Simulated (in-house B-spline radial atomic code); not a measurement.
Whole-atom quantities along the 37-electron series, configuration 1s2 2s2 2p6 3s2 3p6 3d10 4s2 4p6 4d3/2(1). Breit and QED terms are first order and not part of the total energy; the density at the nucleus is averaged over the nuclear charge. Computed with an all-electron radial atomic-structure program (B-spline basis): Dirac-Hartree-Fock, jj configuration that fills j = l - 1/2 first, finite nuclei.

| ion | Z | E/Z² (Eh) | Σ<r²> (bohr²) | n(0)/Z³ (bohr⁻³) | Lamb diamagnetic shielding (ppm) | repulsion over attraction | Breit energy (eV) | self-energy (eV) | vacuum polarisation (eV) |
| --- | --- | --- | --- | --- | --- | --- | --- | --- | --- |
| Lu34+ | 71 | -2.7634 | 2.865 | 2.8726 | 8157.78 | 0.095018 | 392.33 | 326.03 | -56.261 |
| Hf35+ | 72 | -2.7767 | 2.7502 | 2.9898 | 8316.72 | 0.093672 | 411.49 | 343.83 | -60.193 |
| Ta36+ | 73 | -2.7899 | 2.642 | 3.1084 | 8477.42 | 0.092353 | 431.33 | 362.43 | -64.365 |
| W37+ | 74 | -2.8031 | 2.5398 | 3.2311 | 8639.94 | 0.091059 | 451.85 | 381.86 | -68.796 |
| Re38+ | 75 | -2.8162 | 2.4432 | 3.3628 | 8804.39 | 0.089789 | 473.07 | 402.16 | -73.504 |
| Os39+ | 76 | -2.8292 | 2.3518 | 3.4924 | 8970.77 | 0.088543 | 495.01 | 423.35 | -78.495 |
| Ir40+ | 77 | -2.8423 | 2.2652 | 3.6417 | 9139.29 | 0.087318 | 517.69 | 445.48 | -83.812 |
| Pt41+ | 78 | -2.8553 | 2.1831 | 3.7906 | 9309.91 | 0.086116 | 541.13 | 468.59 | -89.449 |
| Au42+ | 79 | -2.8682 | 2.1051 | 3.9514 | 9482.78 | 0.084934 | 565.35 | 492.72 | -95.442 |
| Hg43+ | 80 | -2.8812 | 2.031 | 4.1158 | 9657.94 | 0.083773 | 590.36 | 517.92 | -101.8 |
| Tl44+ | 81 | -2.8942 | 1.9605 | 4.2945 | 9835.56 | 0.082631 | 616.19 | 544.23 | -108.56 |
| Pb45+ | 82 | -2.9072 | 1.8935 | 4.4783 | 10015.7 | 0.081507 | 642.85 | 571.7 | -115.74 |
| Bi46+ | 83 | -2.9202 | 1.8296 | 4.6743 | 10198.4 | 0.080402 | 670.38 | 600.38 | -123.37 |
| Po47+ | 84 | -2.9332 | 1.7686 | 4.8725 | 10383.8 | 0.079315 | 698.79 | 630.32 | -131.47 |
| At48+ | 85 | -2.9463 | 1.7105 | 5.1095 | 10572.3 | 0.078242 | 728.12 | 661.56 | -140.12 |
| Rn49+ | 86 | -2.9594 | 1.655 | 5.2808 | 10763.1 | 0.07719 | 758.33 | 694.15 | -149.16 |
| Fr50+ | 87 | -2.9725 | 1.6019 | 5.5298 | 10957.5 | 0.07615 | 789.55 | 728.19 | -158.91 |
| Ra51+ | 88 | -2.9858 | 1.5512 | 5.7823 | 11155.1 | 0.075125 | 821.74 | 763.74 | -169.25 |
| Ac52+ | 89 | -2.9991 | 1.5026 | 6.0925 | 11356.5 | 0.074111 | 854.97 | 800.89 | -180.36 |
| Th53+ | 90 | -3.0125 | 1.4561 | 6.325 | 11560.5 | 0.073117 | 889.18 | 839.67 | -191.94 |
| Pa54+ | 91 | -3.026 | 1.4115 | 6.6948 | 11769.4 | 0.072129 | 924.55 | 880.23 | -204.59 |
| U55+ | 92 | -3.0395 | 1.3688 | 6.9263 | 11980.6 | 0.071162 | 960.91 | 922.59 | -217.61 |

**Question.** With what power of Z does the column «Breit energy (eV)» change over this range?

**Answer.** A fit of the logarithm of its size against log Z from Z = 71 to 92 has slope 3.46.

Run times: 22 timed runs behind this needed 0.34 to 0.56 s of wall time each (median 0.53 s), on one thread (processor not recorded).
